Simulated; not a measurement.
Calculated with an electronic-structure code (gas phase, PBE0-D4/def2-TZVP geometries, no zero-point term in ΔE). CCSD(T)/CBS adds triple-zeta CCSD(T) − MP2 to the extrapolated MP2 energy (def2 sets, frozen cores). This one scheme is used for every species. DFT in def2-TZVPP. One conformer a species, not always the lowest.

Reaction (cleavage of the Si–Si bond): `C=C[SiH2][SiH2]O` + NH₃ → `C=C[SiH2]N` + silanol

CCSD(T)/CBS gives -12.6 kcal/mol.

(1) Another level gave -12.8 kcal/mol. Which?
A. PBE0-D4/def2-TZVPP
B. B2PLYP/def2-TZVPP
C. CCSD(T)/def2-TZVPP
D. PBE-D4/def2-TZVPP

Largest T1 diagnostic among the species: 0.012.

Results:

(1) C. CCSD(T)/def2-TZVPP -12.8, PBE0-D4 -9.6, B2PLYP -13.9, PBE-D4 -8.0 kcal/mol.

In def2-TZVPP, CCSD(T) changes the Hartree–Fock value by +4.8 kcal/mol (the triples alone add +0.7 kcal/mol) and MP2 changes it by +3.1 kcal/mol. From PBE to PBE0 (25 % exact exchange), in def2-TZVPP and without D4, ΔE moves by −1.6 kcal/mol. The D4 term adds +0.9 kcal/mol with B3LYP and +0.6 kcal/mol with PBE0; it sums over pairs of atoms, weighted by their polarisabilities, and B3LYP, whose exchange is more repulsive, gets the larger term.

B3LYP here is the variant with VWN-RPA as its local correlation; programs differ in this.

CCSD(T)/CBS has its own doubt, a few kJ/mol and more with outer-core shells, so smaller differences from it don't rank the levels.

Wall times of runs on species here (4 to 13 atoms): PBE-D4/def2-TZVPP single point (4 runs), 1.1 to 6 s each; CCSD(T)/def2-TZVPP single point (4 runs), 1.6 s to 3.6 min each. They ran on 2 to 4 threads of AMD EPYC 7R13 or Intel Xeon 6975P-C (where recorded). Some hosts were shared with other jobs. The program was a development build.
